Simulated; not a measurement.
The same group exchange along the group B, Al, In.

Program: an electronic-structure code. Geometries: PBE0-D4/def2-TZVP. ΔE: electronic, gas phase. CCSD(T)/CBS is the MP2 limit (def2-TZVPP, def2-QZVPP) plus CCSD(T) − MP2 in def2-TZVPP, frozen cores. This one scheme is used for every species. Functionals use def2-TZVPP. B3LYP here is the variant with VWN-RPA as its local correlation; programs differ in this. def2 core potentials past Kr. For In outer-core shells are correlated without core-valence functions, which leaves a few kJ/mol of doubt a bond. One conformer a species, not always the lowest.

| reaction | B3LYP-D4 (eV) |
| --- | --- |
| `OBN[SiH3]` + `OCO` → `OC(O)[SiH3]` + `NBO` | 0.75 |
| `[OH][AlH][NH][SiH3]` + `OCO` → `OC(O)[SiH3]` + `[NH2][AlH][OH]` | 0.84 |
| `[OH][InH][NH][SiH3]` + `OCO` → `OC(O)[SiH3]` + `[NH2][InH][OH]` | 0.90 |

**Question.** Give the CCSD(T)/CBS values in the same order. (An estimate is asked.)

**Answer.** The program gave: 0.79, 0.86, 0.95 eV.

Largest T1 diagnostic: 0.016, for `[NH2][InH][OH]`.

Wall-clock times of runs on species here: PBE0-D4/def2-TZVP vibrational analysis (7 runs), 55 s to 2.6 min each. They ran on 2 to 4 threads of various AMD EPYC, Arm Neoverse and Intel Xeon processors (where recorded). Some shared hosts; development build.
